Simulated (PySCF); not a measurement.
Several orderings of computed values.

Each SMILES stands for a single optimised conformer of the isolated species, non-relativistic unless stated. Electronic properties by PySCF.

Dipoles, sizes and rotational constants follow the conformer. The torsions of the flexible species, by atom-mapped SMILES:
- `[CH3:1][CH2:2][C:3]1=[CH:4][CH2:5][CH:6]=[CH:7][CH2:8]1`: C1–C2–C3–C4 111°
- `[O:1]=[CH:2][c:3]1[cH:4][s:5][c:6]2[cH:7][cH:8][nH:9][c:10]12`: O1–C2–C3–C4 180°
- `[CH3:1][CH2:2][S@@:3]([CH3:4])=[O:5]`: C1–C2–S3–C4 -172°

Task: Rank by HOMO–LUMO gap, highest first (PBE0/def2-SVPD at GFN2-xTB geometries).
A. `C1C[SiH2]N[SiH2]1`
B. `[O-][N+]1=CC=C(Cl)C=C1`
C. `CC1=CC=C[C@@H](C)C1`
D. `CCC1=CCC=CC1`

Result: A (7.43 eV), D (7.05 eV), C (5.40 eV), B (4.98 eV).

Task: Give the two extremes of that set in kcal/mol.

Result: `[O-][n+]1ccc(Cl)cc1`: 115 kcal/mol; `C1C[SiH2]N[SiH2]1`: 171 kcal/mol.

Task: Rank by smallest rotational constant, lowest first (GFN2-xTB).
A. `O=Cc1csc2cc[nH]c12`
B. `[n+]1(ccc(cc1)Cl)[O-]`
C. `CC1=CC=C[C@@H](C)C1`
D. `C1C[SiH2]N[SiH2]1`
E. `CC[S@@](C)=O`

Result: A (0.725 GHz), B (0.867 GHz), C (1.415 GHz), D (1.976 GHz), E (2.339 GHz).

Task: By how much do the two ends of that ranking differ?

Result: By 1.614 GHz, between `CC[S@@](C)=O` and `O=Cc1csc2cc[nH]c12`.

Task: Rank by lowest singlet excitation, lowest first (TDDFT PBE0/def2-SVPD at GFN2-xTB geometries).
A. `CCC1=CCC=CC1`
B. `[O-][n+]1ccc(Cl)cc1`
C. `C1C[SiH2]N[SiH2]1`
D. `CC1=CC=C[C@H](C1)C`

Result: B (4.16 eV), D (4.72 eV), A (5.92 eV), C (6.04 eV).

Task: Give the two extremes of that set as wavelengths.

Result: `[O-][n+]1ccc(Cl)cc1`: 298 nm; `C1C[SiH2]N[SiH2]1`: 205 nm.

Task: Rank by static isotropic polarisability, highest first (PBE0/def2-SVPD at GFN2-xTB geometries).
A. `N1[SiH2]CC[SiH2]1`
B. `CC1=CC=C[C@@H](C)C1`
C. `CCC1=CCC=CC1`
D. `c1cc(cc[n+]1[O-])Cl`

Result: B (92.8 au), C (91.3 au), D (87.3 au), A (80.0 au).

Task: Rank by electronic spatial extent ⟨r²⟩ about the centre of nuclear charge, lowest first (PBE0/def2-SVPD at GFN2-xTB geometries).
A. `C1CC(CC)=CCC=1`
B. `N1[SiH2]CC[SiH2]1`
C. `C1[C@@H](C=CC=C1C)C`
D. `[O-][N+]1=CC=C(Cl)C=C1`

Result: B (681 bohr²), C (972 bohr²), A (1103 bohr²), D (1198 bohr²).

Task: Give the two extremes of that set in Å².

Result: `C1C[SiH2]N[SiH2]1`: 191 Å²; `[O-][n+]1ccc(Cl)cc1`: 335 Å².

Task: Rank by lowest triplet excitation (Tamm–Dancoff), lowest first (TDA PBE0/def2-SVPD at GFN2-xTB geometries).
A. `CC1=CC=C[C@@H](C)C1`
B. `C1C[SiH2]N[SiH2]1`
C. `[O-][n+]1ccc(Cl)cc1`
D. `C1=C(CC)CC=CC1`

Result: C (2.59 eV), A (2.85 eV), D (4.32 eV), B (5.75 eV).

Time and hardware: 6 timed runs behind this (inputs of 12 to 20 atoms) took 17 to 73 s of wall time each (median 42 s), on one thread of various Arm Neoverse and Intel Xeon processors (where recorded). Some hosts were shared with other jobs.
